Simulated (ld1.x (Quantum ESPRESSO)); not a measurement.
PBE TM dataset for tantalum, scalar-relativistic all-electron reference.

```json
{
  "Element": "tantalum",
  "Generator": "ld1.x (Quantum ESPRESSO) 7.5",
  "Type": "norm-conserving Troullier–Martins (Kleinman–Bylander form)",
  "Functional": "PBE",
  "Relativity": "scalar-relativistic",
  "Frozen core": "[Kr] 4d10 4f14",
  "Valence charge": "13",
  "Reference configuration": "5s2 5p6 5d4 6s1 6p0",
  "Partial waves": "5s (bound): rc 1.80 bohr; 5p (bound): rc 2.20 bohr; 5d (bound): rc 1.85 bohr",
  "Local potential": "all-electron potential smoothed inside 1.45 bohr (lloc = -1)",
  "Core correction": "none"
}
```

Occupied shells without a wave of their own: 6s. They enter only through the test configuration that unscreens the potential.

All-electron outer shells of the reference configuration (PBE, scalar-relativistic, ld1.x):

| shell | level (eV) | outermost node (bohr) | outermost maximum (bohr) |
| --- | --- | --- | --- |
| 4d | -220.50 | 0.22 | 0.46 |
| 5s | -71.32 | 0.54 | 0.98 |
| 5p | -37.84 | 0.58 | 1.13 |
| 4f | -23.01 | – | 0.44 |
| 6s | -4.96 | 1.33 | 2.81 |
| 5d | -2.64 | 0.65 | 1.60 |
| 6p | -1.21 | 1.61 | 4.09 |

Question: Does the generator finish with these settings?

Answer: Yes, a potential is produced.

Question: Estimate the cutoffs (Ry, on a coarse ladder) from which the occupation-weighted sum of valence levels, in a spherical-Bessel basis at the reference potential, stays within 10 and 1 mRy of its value at 400 Ry.

Answer: 50 Ry and 70 Ry.

Question: What does a ghost test show?

Answer: No extra level below or beside the all-electron valence levels (s, p, d, f tested).

Question: Which valence shell sets the plane-wave cutoff?

Answer: 6s: its level needs 70 Ry to come within 1 mRy, against 55 Ry for 5s.

Question: Tests: 5s2 5p6 5d3 6s2 6p0; 5s2 5p6 5d3 6s1 6p0; 5s2 5p6 5d3 6s0 6p0; 5s2 5p6 5d2 6s2 6p0; 5s2 5p6 5d3 6s1 6p1; 5s2 5p6 5d3 6s1.5 6p0; 5s2 5p6 5d3 6s0 6p1. Which has the largest error in its energy relative to the reference configuration, and how large is it?

Answer: 5s2 5p6 5d3 6s0 6p0, with -2561 meV (all-electron minus pseudo) on +21.35 eV.

Run time: the run behind this took 2.2 s on one thread (processor not recorded).
